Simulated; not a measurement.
Isolated molecules relaxed with PBE0-D4/def2-TZVP; ΔE leaves out vibrations. CBS: MP2 limit from def2 TZ/QZ plus the TZ coupled-cluster correction, frozen cores. Functionals use def2-TZVPP. B3LYP here is the variant with VWN-RPA as its local correlation; programs differ in this. HSE06 is defined as in plane-wave codes. For Se outer-core shells are correlated without core-valence functions, which leaves a few kJ/mol of doubt a bond. Scalar relativity is left out up to krypton. One conformer a species, not always the lowest.

`NC(S)[SeH]` + `C[SiH]1[NH][AlH]1` → `[SeH][SiH]1[NH][AlH]1` + `CC(N)S`  (formal exchange of groups at the Se–C bond)

```json
{"level": "LDA (SPW92)", "ΔE (kcal/mol)": "-18.0", "difference from CCSD(T)/CBS": "1.8"}
{"level": "B3LYP-D4", "ΔE (kcal/mol)": "-18.2", "difference from CCSD(T)/CBS": "1.6"}
{"level": "r2SCANh-D4", "ΔE (kcal/mol)": "-19.1", "difference from CCSD(T)/CBS": "0.7"}
{"level": "HSE06-D4", "ΔE (kcal/mol)": "-19.3", "difference from CCSD(T)/CBS": "0.5"}
{"level": "CAM-B3LYP-D4", "ΔE (kcal/mol)": "-19.0", "difference from CCSD(T)/CBS": "0.8"}
{"level": "ωB97X-V", "ΔE (kcal/mol)": "-19.4", "difference from CCSD(T)/CBS": "0.4"}
{"level": "ωB97M-V", "ΔE (kcal/mol)": "-19.2", "difference from CCSD(T)/CBS": "0.6"}
{"level": "BLYP", "ΔE (kcal/mol)": "-17.0", "difference from CCSD(T)/CBS": "2.8"}
{"level": "PBE0", "ΔE (kcal/mol)": "-19.5", "difference from CCSD(T)/CBS": "0.3"}
{"level": "B3LYP", "ΔE (kcal/mol)": "-18.5", "difference from CCSD(T)/CBS": "1.3"}
{"level": "CAM-B3LYP", "ΔE (kcal/mol)": "-19.1", "difference from CCSD(T)/CBS": "0.7"}
{"level": "HF/def2-SVP", "ΔE (kcal/mol)": "-23.2", "difference from CCSD(T)/CBS": "-3.4"}
{"level": "CCSD(T)/def2-TZVPP", "ΔE (kcal/mol)": "-19.2", "difference from CCSD(T)/CBS": "0.6"}
{"level": "HF/CBS(def2)", "ΔE (kcal/mol)": "-22.3", "difference from CCSD(T)/CBS": "-2.5"}
{"level": "MP2/CBS(def2)", "ΔE (kcal/mol)": "-19.7", "difference from CCSD(T)/CBS": "0.1"}
{"level": "CCSD/CBS(def2)", "ΔE (kcal/mol)": "-20.3", "difference from CCSD(T)/CBS": "-0.5"}
{"level": "CCSD(T)/CBS", "ΔE (kcal/mol)": "-19.8", "difference from CCSD(T)/CBS": "0"}
```

Largest T1 diagnostic among the species: 0.013.

From PBE to PBE0 (25 % exact exchange), in def2-TZVPP and without D4, ΔE moves by −1.6 kcal/mol. At CCSD(T), def2-SVP lies −1.6 kcal/mol from the extrapolated value and def2-TZVPP +0.6 kcal/mol.

CCSD(T)/CBS has its own doubt, a few kJ/mol and more with outer-core shells, so smaller differences from it don't rank the levels.

Wall-clock times of runs on species here (8 to 11 atoms): PBE0-D4/def2-TZVPP single point (4 runs), 2.1 to 4 s each; CAM-B3LYP-D4/def2-TZVPP single point (4 runs), 2.6 to 4.7 s each; r2SCANh-D4/def2-TZVPP single point (4 runs), 3.9 to 7 s each; B97M-V/def2-TZVPP single point (4 runs), 6 to 13 s each; PBE0-D4/def2-TZVP relaxation (4 runs), 21 to 32 s each; PBE0-D4/def2-TZVP vibrational analysis (4 runs), 88 s to 3.2 min each. They ran on 2 to 4 threads of Arm Neoverse V1 or Arm Neoverse V2. The hosts were shared with other jobs. The program was a development build.
